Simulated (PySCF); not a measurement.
Members of one family of related compounds. Method used: PySCF, TDDFT PBE0/def2-SVPD, vertical, gas phase, core orbitals frozen in the response. Geometries: PBE0-D3(BJ)/def2-SVP; one conformer of each isolated species. Triplets are in the Tamm–Dancoff approximation. 'Strongest' means the level of largest summed f among the lowest 10 singlets; it needn't be the same kind of state in each.

**Question.** Rank by computed lowest triplet energy, lowest first.
A. `[SiH3]Nc1cccnc1`
B. `c1ccc(cn1)S(=O)(=O)C`
C. `C/N=C/c1cccnc1`
D. `CC(=S)C1=CC=CN=C1`
E. `n1cc(ccc1)COC`

**Answer.** D (1.74 eV), C (3.40 eV), A (3.67 eV), B (4.02 eV), E (4.14 eV).

```
            SMILES  T1 (eV)  HOMO (eV)  strongest (eV)  f (S1)  first f ≥ 0.01 (nm)  f (strongest)    S1 mainly
    CC(=S)c1cccnc1     1.74      -6.60            4.27   0.000                  290           0.36    H→L (99%)
    C/N=C/c1cccnc1     3.40      -7.37            6.88   0.001                  248           0.40  H-1→L (82%)
   [SiH3]Nc1cccnc1     3.67      -6.38            5.51   0.053                  263           0.31    H→L (93%)
CS(=O)(=O)c1cccnc1     4.02      -7.97            6.89   0.002                  224           0.06    H→L (98%)
       COCc1cccnc1     4.14      -7.27            7.28   0.004                  227           0.59  H-1→L (82%)
```

H and L stand for HOMO and LUMO.

Cost: 5 timed runs behind this (TDDFT PBE0/def2-SVPD; inputs of 16 to 18 atoms) needed 2.3 to 15 min of wall time each (median 7.5 min), on one thread of Intel Xeon Platinum 8259CL or Intel Xeon Platinum 8488C (where recorded). Some hosts were shared, so the times are rough.
